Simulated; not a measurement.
Results of a calculation; reference values are marked as such.
Cs4+, configuration [Kr] 4d10 5s2 5p3 (the NIST ground configuration).

Code: a radial shooting solver on a logarithmic mesh with Libxc functionals. Model: scalar-relativistic Kohn-Sham, r2SCAN, spin-polarised, spherical densities, finite nucleus; open shells are filled with parallel spins first (spin-orbit coupling, left out, can overturn this in heavy ions); meta-GGA in the generalised Kohn-Sham scheme; Fermi nuclear charge, rms radius 4.8041 fm.

Energy parts (eV):
| part | energy |
|---|---|
| total | -211808.29 |
| kinetic | 223167.55 |
| electron-nucleus | -510331.96 |
| Hartree | 80562.11 |
| exchange-correlation | -5205.98 |

Orbitals (lengths in bohr, moments of r in powers of bohr; <r^-3> diverges for s and p1/2; r(max) is where P^2 peaks; r(90%) holds 90 % of the orbital's charge):
| orbital | occ. | eigenvalue (eV) | r(90%) | <r^-3> | r(max) | <1/r> |
|---|---|---|---|---|---|---|
| 1s up | 1 | -35903.55 | 0.0470 | - | 0.01678 | 59.39 |
| 1s down | 1 | -35903.27 | 0.0470 | - | 0.01678 | 59.39 |
| 2s up | 1 | -5686.879 | 0.173 | - | 0.09483 | 13.66 |
| 2s down | 1 | -5686.836 | 0.173 | - | 0.09483 | 13.66 |
| 2p up | 3 | -5102.879 | 0.160 | 6589 | 0.07620 | 13.00 |
| 2p down | 3 | -5102.701 | 0.160 | 6588 | 0.07620 | 13.00 |
| 3s up | 1 | -1223.926 | 0.438 | - | 0.2721 | 4.933 |
| 3s down | 1 | -1223.792 | 0.438 | - | 0.2721 | 4.933 |
| 3p up | 3 | -1034.817 | 0.444 | 1289 | 0.2663 | 4.677 |
| 3p down | 3 | -1034.630 | 0.444 | 1289 | 0.2663 | 4.677 |
| 3d up | 5 | -757.5869 | 0.428 | 176.6 | 0.2207 | 4.423 |
| 3d down | 5 | -757.3872 | 0.428 | 176.6 | 0.2207 | 4.423 |
| 4s up | 1 | -268.7372 | 0.998 | - | 0.6424 | 2.013 |
| 4s down | 1 | -268.3022 | 0.999 | - | 0.6430 | 2.011 |
| 4p up | 3 | -207.8544 | 1.08 | 261.2 | 0.6723 | 1.853 |
| 4p down | 3 | -207.4565 | 1.07 | 260.5 | 0.6730 | 1.852 |
| 4d up | 5 | -118.9107 | 1.26 | 28.54 | 0.7192 | 1.587 |
| 4d down | 5 | -118.3461 | 1.25 | 28.69 | 0.7197 | 1.592 |
| 5s up | 1 | -68.2724 | 2.35 | - | 1.513 | 0.7936 |
| 5s down | 1 | -63.9990 | 2.34 | - | 1.500 | 0.8061 |
| 5p up | 3 | -52.7605 | 2.64 | 40.84 | 1.687 | 0.7013 |
| 5p down | 0 | -48.2304 | 2.62 | 42.27 | 1.678 | 0.7092 |
| 5d up | 0 | -31.3551 | 3.37 | 3.901 | 2.104 | 0.5564 |
| 4f up | 0 | -30.6101 | 2.35 | 2.287 | 0.8929 | 0.9586 |
| 4f down | 0 | -28.2966 | 2.12 | 2.624 | 0.8634 | 1.026 |
| 5d down | 0 | -26.1903 | 3.19 | 4.185 | 2.043 | 0.5770 |
| 6s up | 0 | -25.0368 | 4.79 | - | 3.178 | 0.3966 |

The highest occupied level is 5p up at -52.760 eV. The spin density at the nucleus is -3.763 e/bohr^3 (1s -1.309, 2s 0.513, 3s 0.802, 4s 2.493, 5s -6.262). For comparison, the ionisation energy in NIST's Atomic Spectra Database is 56 eV (theoretical). In exact Kohn-Sham theory the highest level is minus the ionisation energy, but local and semilocal functionals leave it too shallow, through self-interaction and a potential that decays too fast; potentials with the right tail come closer. The density falls to 0.001 e/bohr^3 at r = 3.40 bohr. Summed over all electrons, <r^2> = 32.13 bohr^2, which gives a Langevin (diamagnetic) susceptibility term of -25.4 x 10^-6 cm^3/mol.

Cost: the run behind this took 0.31 s on one thread (processor not recorded).
